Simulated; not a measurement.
Input:

Input:
```yaml
crystal:
  periodic: [false, false, false]
  atoms:
    - {symbol: B, position_ang: [-0.85573650, -0.00493450, -0.02237294]}
    - {symbol: N, position_ang: [0.51584742, -0.10079013, 0.00863416]}
    - {symbol: H, position_ang: [-1.47797506, 1.01043132, 0.00900960]}
    - {symbol: H, position_ang: [1.13550828, 0.69831676, 0.06203764]}
    - {symbol: H, position_ang: [1.01021735, -0.97854462, -0.01962167]}
basis:
  gaussian:
    orbitals: def2-TZVPD
hamiltonian:
  xc: {name: SVWN5}
total_charge: 1
```

Problem. What final total energy does it print?

Solution. -80.33867 Eh (SVWN5/def2-TZVPD). The basis has 101 functions.

This state (charge 1, singlet) is run at the relaxed geometry of the species with charge 0 and multiplicity 2.
